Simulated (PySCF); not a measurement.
# Variants of one PySCF input: FrLi

Base input, run as `OMP_NUM_THREADS=1 python input.py` with PySCF 2.14:

```python
from pyscf import gto, scf, mp

mol = gto.M(
    atom='Fr 0 0 0; Li 0 0 3.49',
    basis='cc-pvdz-dk',
    charge=0,
    spin=0,
    verbose=3,
)
mf = scf.RHF(mol)
mf = mf.sfx2c1e()
mf.kernel()
mp.MP2(mf, frozen=34).kernel()
mf.dip_moment()
print('orbital energies (hartree):', mf.mo_energy[..., max(0, mol.nelec[1]-3):mol.nelec[0]+3].round(4))
```

Base result: E(SCF) = -24272.721934 Eh, E(MP2) − E(SCF) = -0.03612 Eh, μz(SCF) = -5.32 D. Stability towards an unrestricted solution was not tested. The bond length is a typed value, not an optimised one.

It ran on Intel Xeon Platinum 8488C (1 thread, shared host) in 27 s, peak memory 0.17 GiB.

Each row names what differs from the base; energies in brackets are changes from the base.

| change | result | wall time (s) |
| --- | --- | --- |
| geometry: bond 3.49 → bond 2.792 | E(SCF) = -24272.696124 Eh (+0.7023 eV), E(MP2) − E(SCF) = -0.04151 Eh, μz(SCF) = -4.44 D | 29 |
| basis set: cc-pvdz-dk → crenbl; core potential: off → on; spin-free X2C: on → off; frozen orbitals: 34 → 0 | E(SCF) = -19.132552 Eh, E(MP2) − E(SCF) = -0.13771 Eh, μz(SCF) = -5.40 D | 0.8 |
| spin (2S): 0 → 1 [unsound on purpose] [runs as restricted open-shell] | stops with RuntimeError (Electron number 90 and spin 1 are not consistent) | 0.5 |
| initial guess: minao → core (no such guess here, so PySCF falls back to its default) | E(SCF) = -24272.721934 Eh (+0.0000 eV), E(MP2) − E(SCF) = -0.03612 Eh, μz(SCF) = -5.32 D | 33 |
| Cartesian functions: off → on | E(SCF) = -24272.828687 Eh (-2.9049 eV), E(MP2) − E(SCF) = -0.04703 Eh, μz(SCF) = -5.34 D | 28 |
